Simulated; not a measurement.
Lr VII, 97 electrons, occupied as [Xe] 4f14 5d10 5f13 6s1 6p5 (not the ground configuration).

Calculated with a radial shooting solver on a logarithmic mesh with Libxc functionals: non-relativistic Kohn-Sham, PBE, spin-polarised, spherical densities, point nucleus; open shells are filled with parallel spins first (spin-orbit coupling, left out, can overturn this in heavy ions); relativity is left out, which matters for an element this heavy.

Energy parts (eV):
| part | energy |
|---|---|
| total | -913024.41 |
| kinetic | 912865.02 |
| electron-nucleus | -2159550.04 |
| Hartree | 347871.40 |
| exchange-correlation | -14210.78 |

Orbitals (lengths in bohr, moments of r in powers of bohr; <r^-3> diverges for s and p1/2; r(90%) holds 90 % of the orbital's charge):
orbital  occ.  eigenvalue (eV)  r(90%)  <r^-3>
1s up       1        -127087.6  0.0261       -
1s down     1        -127087.5  0.0261       -
2s up       1        -22610.38  0.0935       -
2s down     1        -22610.29  0.0935       -
2p up       3        -21961.98  0.0829   40040
2p down     3        -21961.89  0.0829   40040
3s up       1        -5962.964   0.219       -
3s down     1        -5962.662   0.219       -
3p up       3        -5637.578   0.212    9289
3p down     3        -5637.285   0.212    9289
3d up       5        -5029.453   0.189    1712
3d down     5        -5029.217   0.189    1712
4s up       1        -1644.989   0.448       -
4s down     1        -1644.782   0.448       -
4p up       3        -1488.633   0.449    2536
4p down     3        -1488.416   0.449    2537
4d up       5        -1195.449   0.449   436.1
4d down     5        -1195.214   0.449   436.1
4f up       7        -784.3511   0.435   119.5
4f down     7        -784.0589   0.435   119.5
5s up       1        -421.3831   0.888       -
5s down     1        -420.4662   0.887       -
5p up       3        -356.3692   0.924   663.4
5p down     3        -355.4243   0.923   664.0
5d up       5        -240.0797    1.02   98.58
5d down     5        -239.0408    1.02   98.82
6s up       1        -115.5929    1.91       -
6s down     0        -113.3293    1.91       -
5f up       7         -98.9503    1.35   17.32
5f down     6         -97.5442    1.34   17.50
6p up       3         -95.6002    2.08   119.7
6p down     2         -93.4053    2.09   118.7

The highest occupied level is 6p down at -93.405 eV. The configuration is held as typed, so some empty levels lie below it. Summed over all electrons, <r^2> = 39.00 bohr^2, which gives a Langevin (diamagnetic) susceptibility term of -30.9 x 10^-6 cm^3/mol. Virial ratio -V/T = 2.00017.

Run time: the calculation behind this needed 0.2 s (wall time) on one thread (processor not recorded).
